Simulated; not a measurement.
Results of a calculation; reference values are marked as such.
Species: the radium ion Ra+. Configuration: [Rn] 7s1 (the NIST ground configuration). Code: a radial shooting solver on a logarithmic mesh with Libxc functionals. Model: non-relativistic Kohn-Sham, exchange-only B88, spin-polarised, spherical densities, point nucleus; open shells are filled with parallel spins first (spin-orbit coupling, left out, can overturn this in heavy ions); relativity is left out, which matters for an element this heavy.

Normalised radial functions P(r) = r R(r), r in bohr:

r,6s up,6p down
0.0009263,0.0236,0.0005
0.001276,0.0315,0.0010
0.001757,0.0415,0.0018
0.002439,0.0541,0.0034
0.003358,0.0683,0.0062
0.004662,0.0833,0.0112
0.00642,0.0955,0.0197
0.008913,0.0998,0.0338
0.01227,0.0877,0.0549
0.0169,0.0506,0.0837
0.02346,-0.0177,0.1168
0.03231,-0.1010,0.1386
0.04486,-0.1592,0.1230
0.06177,-0.1242,0.0434
0.08507,0.0300,-0.0913
0.1181,0.2058,-0.1931
0.1626,0.1733,-0.1178
0.2258,-0.1293,0.1376
0.3109,-0.3206,0.2770
0.4282,-0.0303,0.0392
0.5944,0.4300,-0.3570
0.8185,0.3138,-0.3355
1.136,-0.3804,0.2084
1.565,-0.8563,0.7180
2.172,-0.7305,0.7683
2.991,-0.3403,0.4606
4.119,-0.0880,0.1626
5.719,-0.0106,0.0299
7.875,-0.0005,0.0026
10.93,0.0000,0.0001
15.06,0.0000,0.0000

6s up: eigenvalue -32.553 eV, 5 radial nodes at r = 0.0218, 0.0809, 0.200, 0.437, 0.962 bohr, <r> = 1.88 bohr, 90 % of the charge inside 2.68 bohr. 6p down: eigenvalue -21.162 eV, 4 radial nodes at r = 0.0691, 0.192, 0.442, 1.02 bohr, <r> = 2.13 bohr, 90 % of the charge inside 3.08 bohr.

Time and hardware: the run behind this needed 0.23 s of wall time on one thread (processor not recorded).
